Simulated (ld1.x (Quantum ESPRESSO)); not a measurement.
**rubidium (Rb): PAW pseudisation with LDA (PZ), scalar-relativistic reference atom.**

- Element: rubidium (Rb)
- Generator: ld1.x (Quantum ESPRESSO) 7.5
- Type: PAW
- Functional: LDA (PZ)
- Relativity: scalar-relativistic
- Frozen core: [Ar] 3d10
- Valence charge: 9
- Reference configuration: 4s2 4p6 4d0 5s0.5 5p0.5
- Partial waves: 4s (bound): rcut 1.90, rcutus 2.30 bohr; 5s (bound): rcut 1.90, rcutus 2.30 bohr; 4p (bound): rcut 2.30, rcutus 2.50 bohr; 5p (bound): rcut 2.30, rcutus 2.50 bohr; 4d (bound, empty): rcut 4.30, rcutus 4.70 bohr; 4d channel at 0.5 Ry: rcut 4.30, rcutus 4.70 bohr; 4f channel at 0.25 Ry: rcut 3.95, rcutus 4.20 bohr; 4f channel at 1.5 Ry: rcut 3.95, rcutus 4.20 bohr
- Local potential: all-electron potential smoothed inside 4.55 bohr (lloc = -1)
- Core correction: Bessel-smoothed model core inside 2.35 bohr
- Augmentation charge: PSQ, inside the norm-conserving radii

All-electron outer shells of the reference configuration (LDA (PZ), scalar-relativistic, ld1.x):

```
shell  level (eV)  outermost node (bohr)  outermost maximum (bohr)
   3p     -225.28                   0.19                      0.44
   3d     -104.97                      –                      0.39
   4s      -32.72                   0.62                      1.25
   4p      -16.77                   0.64                      1.42
   5s       -2.73                   1.78                      4.16
   5p       -1.12                   2.19                      6.14
   4d       -0.39                   0.70                      5.84
```

Calculated quality:

```json
{"Cutoffs needed": "12 Ry and 21 Ry (the cutoffs (Ry, on a coarse ladder) from which the occupation-weighted sum of valence levels, in a spherical-Bessel basis at the reference potential, stays within 10 and 1 mRy of its value at 400 Ry)", "Ghost test": "no extra level below or beside the all-electron valence levels (s, p, d, f tested) (spherical-Bessel basis up to 400 Ry, 20 bohr box)", "Configuration tests": "1 of 9 tests not solved or not reliable; not counted: 4s2 4p6 4d0 5s0 5p0 (pseudo-atom not self-consistent, printed error -120 meV)", "Lowest eigenvalue of the overlap operator": "0.27 (d channel)", "Density cutoff estimated by the generator": "119 Ry"}
```

Generation and tests took about 2.8 s on one core of a shared server CPU.
